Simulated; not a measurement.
## Ligand exchange: C4H10 + C2H11NSi3 → C4H11N + C2H10Si3

Species: C4H10 (isobutane) `CC(C)C`, singlet; C2H11NSi3 `C=C[Si](N)([SiH3])[SiH3]`, singlet; C4H11N (tert-butylamine) `CC(C)(C)N`, singlet; C2H10Si3 `C=C[SiH]([SiH3])[SiH3]`, singlet. The partners trade H for NH2: C–H and Si–NH2 bonds give way to C–NH2 and Si–H.

Shapes, held fixed at every level: PBE0-D4/def2-TZVP. Flexible molecules stand in one conformer, not always the lowest. Programs: an electronic-structure code. Electronic energies: no zero-point or thermal term.

```json
{"level": "HF/def2-TZVPP", "kind": "Hartree–Fock", "ΔE (kJ/mol)": "+102.8", "less CCSD(T)/CBS estimate": "+5.9"}
{"level": "B3LYP-D4/def2-TZVPP", "kind": "global hybrid", "ΔE (kJ/mol)": "+103.2", "less CCSD(T)/CBS estimate": "+6.3"}
{"level": "PBE0-D4/def2-TZVPP", "kind": "global hybrid", "ΔE (kJ/mol)": "+97.7", "less CCSD(T)/CBS estimate": "+0.8"}
{"level": "wB97M-V/def2-TZVPP", "kind": "range-separated hybrid", "ΔE (kJ/mol)": "+98.8", "less CCSD(T)/CBS estimate": "+1.9"}
{"level": "wB97X-V/def2-TZVPP", "kind": "range-separated hybrid", "ΔE (kJ/mol)": "+95.8", "less CCSD(T)/CBS estimate": "-1.1"}
{"level": "B2PLYP/def2-TZVPP", "kind": "double hybrid", "ΔE (kJ/mol)": "+100.9", "less CCSD(T)/CBS estimate": "+4.0"}
{"level": "CCSD(T)/CBS estimate", "kind": "coupled cluster or CI", "ΔE (kJ/mol)": "+96.9", "less CCSD(T)/CBS estimate": "0.0"}
```

The highest level, CCSD(T)/CBS estimate, gives ΔE = +96.9 kJ/mol; the levels span +95.8 to +103.2. The column of differences is taken from that level and isn't an error. No measured value is set beside it here. The CBS estimate extrapolates MP2 from def2-TZVPP and def2-QZVPP and adds CCSD(T) − MP2 in the triple-zeta set, cores frozen.

Cost: 26 of the runs behind this (inputs of 14 to 17 atoms) took 1.4 s to 10 min of wall time each (median 4.6 s), on 2 to 4 threads of AMD EPYC 7R13 or Intel Xeon 6975P-C (where recorded), plus one NVIDIA H100 GPU for 12 of the runs. Some hosts and some GPUs were shared with other jobs. The program was a development build.
